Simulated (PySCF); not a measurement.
Molecule: SMILES N#Cc1n[se]nc1C#N, C$_{4}$N$_{4}$Se.

Geometry (Å), atoms numbered from 1 in this order:
```xyz
9

N    -2.0015   -2.0492    0.0521
C    -1.0152   -1.4693    0.0170
C     0.1826   -0.7240   -0.0248
N     1.3616   -1.2987   -0.0900
Se    2.6197   -0.0768   -0.1247
N     1.4378    1.2170   -0.0463
C     0.2261    0.7129    0.0000
C    -0.9239    1.5286    0.0677
N    -1.8735    2.1654    0.1240
```

Frames of a GFN2-xTB Langevin trajectory at 300 K; GIAO PBE0/pcSseg-1 shieldings in PySCF 2.14.0 with density-fitted response routines, gas phase, non-relativistic; equivalent atoms averaged within each frame.

Chemical shifts δ = σref − σ; NH3 for ¹⁵N (267.73 ppm); TMS for ¹³C (186.93 ppm); ⁷⁷Se (1758.31 ppm) against Me2Se, all at this level. The references are static minima.

Task: How do the shifts (ppm) fluctuate along the trajectory?

Result: 
```csv
time (fs),N4/N6,N1/N9,C3/C7,C2/C8,Se5
250,469.1,344.0,143.8,117.6,1313
425,449.5,331.7,139.4,115.9,1364
625,452.6,326.5,146.6,114.2,1405
800,416.6,344.1,141.8,120.3,1282
1000,486.7,335.2,145.1,115.5,1396
mean of frames,454.9,336.3,143.4,116.7,1352
standard deviation,26.0,7.7,2.8,2.4,53
```

5 frames give an uncertainty of the mean of about the standard deviation over 2.2 at best, since frames this close in time may not be independent; classical motion lacks zero-point vibration, and the reference would need the same averaging.

Run times: 5 timed runs behind this (PBE0/pcSseg-1 NMR shielding; inputs of 9 atoms) took 22 to 28 s of wall time each (median 23 s), on one thread of Intel Xeon Platinum 8488C. The hosts were shared, so the times are rough.
